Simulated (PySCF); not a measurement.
Species: (Me)3Si-S-SiH3, C3H12SSi2.
Structure used (PBE0-D3(BJ)/def2-SVP), in Å, numbered top down from 1:
```xyz
18
C3H12SSi2 angstrom
Si     0.2519    0.2426    0.4752
C      1.2676   -1.1104   -0.3365
C      0.8267    0.5570    2.2299
C      0.3197    1.8149   -0.5446
S     -1.8193   -0.3952    0.6941
Si    -2.2181   -1.1685   -1.2601
H      0.9528   -1.2956   -1.3753
H      2.3302   -0.8180   -0.3586
H      1.1801   -2.0555    0.2207
H      1.8634    0.9306    2.2329
H      0.7895   -0.3669    2.8267
H      0.1915    1.3088    2.7230
H     -0.2889    2.6073   -0.0830
H     -0.0548    1.6479   -1.5661
H      1.3586    2.1754   -0.6191
H     -1.7453   -0.2326   -2.3272
H     -3.6962   -1.3313   -1.3662
H     -1.5657   -2.4935   -1.4882
```

Level of theory: PySCF 2.14.0, density-fitted response routines, TDDFT CAM-B3LYP/def2-SVPD, vertical, gas phase, core orbitals frozen in the response.

Transition dipole moments from the ground state, in atomic units and in the frame of the coordinates above (overall signs are arbitrary), for the states with f of 0.002 or more among the lowest 7:

```tsv
state	E (hartree)	μx	μy	μz
S1	0.2253	-0.098	0.344	-0.114
S2	0.2397	0.056	-0.315	0.064
S3	0.2531	-0.088	0.083	0.016
S4	0.2594	0.198	0.010	0.135
S5	0.2678	0.288	0.184	0.014
S6	0.2779	0.280	-0.140	-0.618
S7	0.2833	-0.124	0.080	-0.176
```

Task: What oscillator strength does each state have?

Result: f = (2/3) ΔE |μ|² with ΔE in hartree (27.2114 eV).

```csv
state,|μ|² (au),|μ| (D),f
S1,0.141,0.95,0.021
S2,0.106,0.83,0.017
S3,0.015,0.31,0.003
S4,0.058,0.61,0.010
S5,0.117,0.87,0.021
S6,0.480,1.76,0.089
S7,0.053,0.58,0.010
```

Task: What angle do the transition dipoles of S1 and S6 make?

Result: |cos θ| = |μa·μb| / (|μa| |μb|) = 0.02, so θ ≈ 89° (taken between 0 and 90°, since the signs are arbitrary).

Task: What peak molar absorption coefficient would the strongest computed level give as a lone Gaussian band 0.5 eV wide at half height?

Result: ε(max) = 2.175×10⁸ f / FWHM, with the width in cm⁻¹. S6: 2.175×10⁸ × 0.0890 / 4033 ≈ 4800 L mol⁻¹ cm⁻¹.

The run took 66 s of wall time (grids of density and orbitals included) on one thread, Arm Neoverse V1 (aarch64) (shared host), and the process peaked at 1.1 GiB of memory.
